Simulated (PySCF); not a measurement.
# Structure revision by computed shifts

A compound C5H7ClN2Si gives the data below (simulated from a calculation) and was assigned the structure `ClC[SiH2]c1ncccn1`.

13C{1H} NMR (computed): δ 177.2 (C), 164.4 (CH), 161.3 (CH), 134.5 (CH), 29.3 (CH2).

1H NMR (500 MHz, computed): δ 9.55 (s, 1H), 8.97 (d, 1H), 7.58 (d, 1H), 4.80 (t, 2H), 3.70 (t, 2H).

[PySCF 2.14.0 with density-fitted response routines: NMR shieldings at PBE0/pcSseg-1/GIAO; GFN2-xTB geometry; no relativistic terms; single conformer; fast rotation and ring inversion assumed for equivalent nuclei; no solvent model]

Scale: 1H (31.72 ppm) and 13C (186.93 ppm) against TMS (reference shieldings calculated alike).

Q: Compare with the shifts computed for the proposed structure, pairing carbons in order of shift.

A: Mapped SMILES: `[Cl:1][CH2:2][SiH2:3][c:4]1[n:5][cH:6][cH:7][cH:8][n:9]1` (H(Xn): hydrogen on atom n).

```
atom  computed for proposal  given list  difference
  C4                  182.3       177.2        +5.1
  C6                  161.5       164.4        -2.9
  C8                  161.5       161.3        +0.2
  C7                  126.0       134.5        -8.5
  C2                   29.7        29.3        +0.4
```

The rms difference is 4.6 ppm and the largest -8.5 ppm at C7 (aromatic CH). The proposal also would give 4 carbon signals, not 5. The proposal doesn't fit.

Q: Which isomer fits?

A: SMILES ClC[SiH2]c1ccncn1.

1. Carbon types of the structure: 1 × C, 3 × CH, 1 × CH2, leaving 2 H on heteroatoms.
2. δC 161.3: aromatic CH next to a ring nitrogen; the adjacent pyridine-type nitrogen withdraws density from it.
3. δC 134.5: aromatic CH; the aromatic region.
4. δH 9.55: hydrogen on an aromatic CH between two ring heteroatoms; it sits in the deshielding region of the aromatic ring current.
5. δH 8.97: hydrogen on an aromatic CH next to a ring nitrogen; ring current plus the neighbouring ring nitrogen.

Other isomers checked: Cc1cnnc([SiH3])c1Cl (rms 8.1 ppm); C=N[Si](Cl)(C#CC)N=C (rms 33.9 ppm).

The data come from this structure; uniqueness wasn't tested.

Carbons that carry Cl, above all several Cl atoms, come out too deshielded, partly because spin–orbit coupling is missing. Shifts are as computed. Against solution values, carbons near 30 ppm lie about +3 ppm off and those near 130 ppm about +5 ppm; carbons on Cl a further +6 ppm. Of 1309 compounds with measured shifts, 239 miss one by over three times the rms of a fit or turn the order of signals round; such compounds aren't used in these exercises. Multiplicities follow the n + 1 count of equivalent neighbours, as no J values were calculated; m marks all less simple cases, F and P coupling included.

Timing: 4 timed runs behind this (PBE0/pcSseg-1 NMR shielding; inputs of 16 atoms) needed 65 to 94 s of wall time each, on one thread of Arm Neoverse N1 or Intel Xeon at 2.5 GHz. The hosts were shared, so the times are rough.
